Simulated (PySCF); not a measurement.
C2H7BBrN (SMILES CN(C)BBr), singlet, geometry from GFN2-xTB; PySCF with HF/6-31G, IEF-PCM(methanol).

Here is a job for PySCF.
```python
from pyscf import gto, scf, solvent

mol = gto.M(
    atom='''
B    -0.254637   -0.121228    0.817826
H    -0.420201   -0.527464    1.903921
Br    0.899370   -1.084190   -0.327930
N    -0.887901    1.027738    0.395920
C    -0.773467    1.638251   -0.913039
C    -1.776272    1.782797    1.254644
H    -1.756661    1.689760   -1.389344
H    -0.383946    2.655879   -0.818727
H    -0.105255    1.065995   -1.551641
H    -1.401859    2.802482    1.381851
H    -2.774590    1.836352    0.811228
H    -1.848516    1.309336    2.230062
''',
    basis='6-31g',
    charge=0,
    spin=0,
    verbose=4,
)

mf = scf.RHF(mol)
mf = mf.PCM()
mf.with_solvent.method = 'IEF-PCM'
mf.with_solvent.eps = 32.613
mf.kernel()
mf.analyze()
```

Question: Write the output that PySCF gives for this input, abridged.

Answer: 
```
PySCF version 2.14.0

[INPUT] verbose = 4
[INPUT] num. atoms = 12
[INPUT] num. electrons = 66
[INPUT] charge = 0
[INPUT] spin (= nelec alpha-beta = 2S) = 0
[INPUT] symmetry False subgroup None
[INPUT] Mole.unit = angstrom
[INPUT] Symbol           X                Y                Z      unit          X                Y                Z       unit  Magmom
[INPUT]  1 B     -0.254637000000  -0.121228000000   0.817826000000 AA   -0.481194191181  -0.229087718629   1.545467157549 Bohr   0.0
[INPUT]  2 H     -0.420201000000  -0.527464000000   1.903921000000 AA   -0.794064807268  -0.996762500568   3.597889252808 Bohr   0.0
[INPUT]  3 Br     0.899370000000  -1.084190000000  -0.327930000000 AA    1.699562984650  -2.048822166992  -0.619697888029 Bohr   0.0
[INPUT]  4 N     -0.887901000000   1.027738000000   0.395920000000 AA   -1.677889715727   1.942143347808   0.748180367238 Bohr   0.0
[INPUT]  5 C     -0.773467000000   1.638251000000  -0.913039000000 AA   -1.461640796389   3.095845713295  -1.725393651047 Bohr   0.0
[INPUT]  6 C     -1.776272000000   1.782797000000   1.254644000000 AA   -3.356667602733   3.368998065696   2.370933543829 Bohr   0.0
[INPUT]  7 H     -1.756661000000   1.689760000000  -1.389344000000 AA   -3.319608183705   3.193183616245  -2.625479652808 Bohr   0.0
[INPUT]  8 H     -0.383946000000   2.655879000000  -0.818727000000 AA   -0.725552786622   5.018883929984  -1.547169800787 Bohr   0.0
[INPUT]  9 H     -0.105255000000   1.065995000000  -1.551641000000 AA   -0.198903123241   2.014438600156  -2.932176533646 Bohr   0.0
[INPUT] 10 H     -1.401859000000   2.802482000000   1.381851000000 AA   -2.649129575257   5.295923449023   2.611319934956 Bohr   0.0
[INPUT] 11 H     -2.774590000000   1.836352000000   0.811228000000 AA   -5.243215207957   3.470202348297   1.532998744579 Bohr   0.0
[INPUT] 12 H     -1.848516000000   1.309336000000   2.230062000000 AA   -3.493188976877   2.474286445034   4.214206420800 Bohr   0.0

nuclear repulsion = 304.934698504439
number of shells = 45
number of NR pGTOs = 206
number of NR cGTOs = 77
basis = 6-31g
ecp = {}

******** <class 'pyscf.solvent._attach_solvent.PCMRHF'> ********
method = PCMRHF
initial guess = minao
damping factor = 0
level_shift factor = 0
DIIS = <class 'pyscf.scf.diis.CDIIS'>
diis_start_cycle = 1
diis_space = 8
diis_damp = 0
SCF conv_tol = 1e-09
SCF conv_tol_grad = None
SCF max_cycles = 50
direct_scf = True
direct_scf_tol = 1e-13
******** <class 'pyscf.solvent.pcm.PCM'> (In testing) ********

WARN: PCM is an experimental feature. It is still in testing.
Features and APIs may be changed in the future.

lebedev_order = 29 (302 grids per sphere)
eps = 32.613
frozen = False
Set gradient conv threshold to 3.16228e-05
Initial guess from minao.
PCM E_diel = -0.000468389387875769
Solvent Energy = -0.000468389387875769
init E= -2730.82989454356
  HOMO = -0.240303337819992  LUMO = 0.0946326260613368  gap/eV = 9.11407
PCM E_diel = -0.00671385756091664
Solvent Energy = -0.00671385756091664
cycle= 1 E= -2730.94258693849  delta_E= -0.113  |g|= 0.371  |ddm|= 2.97
  HOMO = -0.386850589319071  LUMO = 0.128167443269108  gap/eV = 14.01435
PCM E_diel = -0.00483648766556588
Solvent Energy = -0.00483648766556588
cycle= 2 E= -2730.98842251823  delta_E= -0.0458  |g|= 0.139  |ddm|= 0.734
  HOMO = -0.370860876902179  LUMO = 0.155768783155869  gap/eV = 14.33032
PCM E_diel = -0.00520316085122519
Solvent Energy = -0.00520316085122519
cycle= 3 E= -2730.99248392782  delta_E= -0.00406  |g|= 0.0376  |ddm|= 0.164
  HOMO = -0.373796007266232  LUMO = 0.157065703882457  gap/eV = 14.44548
PCM E_diel = -0.00516244817000667
Solvent Energy = -0.00516244817000667
cycle= 4 E= -2730.99294846771  delta_E= -0.000465  |g|= 0.00883  |ddm|= 0.0823
  HOMO = -0.373236746704047  LUMO = 0.156329909435114  gap/eV = 14.41024
PCM E_diel = -0.00517320518892907
Solvent Energy = -0.00517320518892907
cycle= 5 E= -2730.99297276272  delta_E= -2.43e-05  |g|= 0.00237  |ddm|= 0.0159
  HOMO = -0.373701701192504  LUMO = 0.156155844842547  gap/eV = 14.41816
PCM E_diel = -0.00517230619759491
Solvent Energy = -0.00517230619759491
cycle= 6 E= -2730.99297534009  delta_E= -2.58e-06  |g|= 0.000763  |ddm|= 0.00661
  HOMO = -0.373551919486802  LUMO = 0.156336568319556  gap/eV = 14.41900
PCM E_diel = -0.00517316120445103
Solvent Energy = -0.00517316120445103
cycle= 7 E= -2730.99297567898  delta_E= -3.39e-07  |g|= 0.000169  |ddm|= 0.00275
  HOMO = -0.373561696221365  LUMO = 0.156349690212008  gap/eV = 14.41962
PCM E_diel = -0.00517190456648199
Solvent Energy = -0.00517190456648199
cycle= 8 E= -2730.9929757055  delta_E= -2.65e-08  |g|= 3.14e-05  |ddm|= 0.00082
  HOMO = -0.373560300216647  LUMO = 0.156348300773667  gap/eV = 14.41955
PCM E_diel = -0.00517157932167556
Solvent Energy = -0.00517157932167556
cycle= 9 E= -2730.9929757062  delta_E= -7.03e-10  |g|= 9.66e-06  |ddm|= 0.000116
  HOMO = -0.373560547370126  LUMO = 0.156349559387513  gap/eV = 14.41959
PCM E_diel = -0.00517151181725992
Solvent Energy = -0.00517151181725992
Extra cycle  E= -2730.99297570625  delta_E= -5.18e-11  |g|= 3.77e-06  |ddm|= 2.05e-05
converged SCF energy = -2730.99297570625
**** SCF Summaries ****
Total Energy =                       -2730.992975706250945
Nuclear Repulsion Energy =             304.934698504439211
One-electron Energy =                -4404.007188726202003
Two-electron Energy =                 1368.084686027329781
Two-electron Coulomb Energy =         1481.194011962446666
DFT Exchange-Correlation Energy =     -113.109325935116885
HOMO-LUMO gap [eV] =                    14.419588470881532
**** MO energy ****
MO #1   energy= -489.955951692826  occ= 2
MO #2   energy= -65.1352934326847  occ= 2
MO #3   energy= -58.4938355326253  occ= 2
MO #4   energy= -58.4927165398366  occ= 2
MO #5   energy= -58.4926025055898  occ= 2
MO #6   energy= -15.5780573227954  occ= 2
MO #7   energy= -11.2534516779928  occ= 2
MO #8   energy= -11.25165531593    occ= 2
MO #9   energy= -9.81001332417723  occ= 2
MO #10  energy= -7.64462732290459  occ= 2
MO #11  energy= -7.42295791968584  occ= 2
MO #12  energy= -7.41653427837962  occ= 2
MO #13  energy= -7.41576802372128  occ= 2
MO #14  energy= -3.14085484606257  occ= 2
MO #15  energy= -3.13864500306845  occ= 2
MO #16  energy= -3.13769136599948  occ= 2
MO #17  energy= -3.13152852005205  occ= 2
MO #18  energy= -3.13150526954067  occ= 2
MO #19  energy= -1.23666215500951  occ= 2
MO #20  energy= -1.02658524792354  occ= 2
MO #21  energy= -0.966108562751709 occ= 2
MO #22  energy= -0.890759184234999 occ= 2
MO #23  energy= -0.706204154762311 occ= 2
MO #24  energy= -0.636537369242865 occ= 2
MO #25  energy= -0.63494673419377  occ= 2
MO #26  energy= -0.598498140364861 occ= 2
MO #27  energy= -0.545824143119524 occ= 2
MO #28  energy= -0.531639044478988 occ= 2
MO #29  energy= -0.521568241042806 occ= 2
MO #30  energy= -0.479307204990096 occ= 2
MO #31  energy= -0.44491181695243  occ= 2
MO #32  energy= -0.406937221866795 occ= 2
MO #33  energy= -0.373560547370126 occ= 2
MO #34  energy= 0.156349559387513  occ= 0
MO #35  energy= 0.224983794170474  occ= 0
MO #36  energy= 0.244680388612843  occ= 0
MO #37  energy= 0.29431863111593   occ= 0
MO #38  energy= 0.307605932043653  occ= 0
MO #39  energy= 0.313665628044586  occ= 0
MO #40  energy= 0.315592785660531  occ= 0
MO #41  energy= 0.330672916218118  occ= 0
 ** Mulliken pop on meta-lowdin orthogonal AOs  **
 ** Mulliken pop  **
 ** Mulliken atomic charges  **
charge of    0B =      0.04475
charge of    1H =      0.00770
charge of    2Br =     -0.16099
charge of    3N =     -0.18232
charge of    4C =     -0.19293
charge of    5C =     -0.17960
charge of    6H =      0.10739
charge of    7H =      0.10740
charge of    8H =      0.11862
charge of    9H =      0.10640
charge of   10H =      0.10638
charge of   11H =      0.11720
Dipole moment(X, Y, Z, Debye): -2.57678,  3.32154,  0.57606
```
